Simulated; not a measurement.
Values are calculated unless marked as measured or tabulated.
Charge is removed step by step from the 6p (averaged over the sub-levels emptied) level of Db, starting from [Rn] 5f14 6d3 7s2. Code: a radial shooting solver on a logarithmic mesh with Libxc functionals. Model: Dirac Kohn-Sham, PBEsol, spin-unpolarised, spherical densities, point nucleus; open shells are shared between the two j in proportion to 2j + 1.

removed (e)  E - E(0) (eV)  eigenvalue (eV)  E minus straight line (eV)
0                    0.000          -39.634                       0.000
0.25                10.217          -42.129                      -1.004
0.5                 21.079          -44.791                      -1.362
0.75                32.623          -47.587                      -1.038
1                   44.882          -50.497                       0.000

Removing the whole electron costs 44.882 eV by Delta-SCF, against 39.634 eV from minus the eigenvalue at the starting occupation. Slater's transition state (half an electron removed) gives 44.791 eV. Integrating minus the eigenvalue over the occupation (Janak's theorem) gives 44.882 eV. The mean slope of the eigenvalue, de/dn, is 10.9 eV per electron.

Time and hardware: 5 timed runs behind this needed 0.32 to 0.33 s of wall time each (median 0.32 s), on one thread (processor not recorded).
